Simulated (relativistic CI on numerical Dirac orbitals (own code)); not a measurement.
What each ingredient does to the levels of Cf62+

Base calculation: Dirac-Coulomb-Breit CI, KLI orbitals optimised for each configuration, model QED (radiative potential, 1s self-energy scaled to tabulated hydrogen-like ionisation energies), unscaled Slater integrals.

Configuration list (outside the closed core [Ar] 3d10): 4s2 4p6, 4s2 4p5 4d, 4s2 4p5 4f, 4s 4p6 4d, 4s 4p6 4f, 4s2 4p5 5s, 4p6 4d 4f, 4p6 4d2, 4p5 4d3, 4p5 4d2 4f, 4p5 4d2 5s, 4p6 4f2, 4p5 4d 4f2, 4p5 4f3, 4p5 4f2 5s. Double excitations out of closed p, d and f shells are left out; levels of such configurations are missing from the list, as are those of other unlisted configurations, and high levels can miss mixing partners.

Variants: (1) configuration mixing switched off. Shifts of the energy above 4s2 4p6 1S_0, in eV, for the lowest level and the first level of each name with at least 55 % of one term (blank where a level changes its place among those of its configuration and J or its character, or is not in the variant):

```tsv
Level	Base	Δ(1)
4s2 4p6 1S_0	0.00	0.00
4s2 4p5 4d 3P°_0	236.36	-0.04
4s2 4p5 4d 3P°_1	245.29	-0.04
4s2 4p5 4d 3F°_4	326.81	+0.29
4s2 4p5 4d 3D°_3	338.66	-0.02
4s2 4p5 4d 1P°_1	365.22	-0.03
4s2 4p5 4f 3D_1	614.89	+1.80
4s2 4p5 4f 3D_2	623.80	+0.98
4s2 4p5 4f 3G_5	646.23	-0.01
4s2 4p5 4f 3F_4	656.51	-0.01
4s2 4p5 4f 1D_2	657.52	+0.35
4s2 4p5 4d 3F°_2	672.55	+0.41
4s 4p6 4d 3D_1	867.07	-1.72
4s 4p6 4d 3D_2	871.88	-0.38
4s 4p6 4d 3D_3	948.92	+1.36
4s 4p6 4d 1D_2	961.57	+0.25
4s2 4p5 4f 3G_3	1050.92	-0.05
4s 4p6 4f 3F°_2	1243.70	-0.39
4s 4p6 4f 3F°_3	1246.43	-0.10
4s 4p6 4f 3F°_4	1269.21	-0.16
4s 4p6 4f 1F°_3	1275.02	+0.08
4s2 4p5 5s 3P°_2	1441.96	0.00
```

At this charge energies of transitions that change n are usually good to better than 1 %, and those within a shell (Δn = 0) to a few per cent.

Ionisation energy from the two ground configurations alone: base 4327.94 eV. The NIST ASD value (theoretical) is 4329 eV.

LS names give the leading component of a level, which can be under half, so a name can repeat, a term be missing and a line seem to break the LS rules.

Time and hardware: two timed runs behind this took 2 s of wall time each, on one thread of Arm Neoverse N1. The hosts were shared with other jobs.
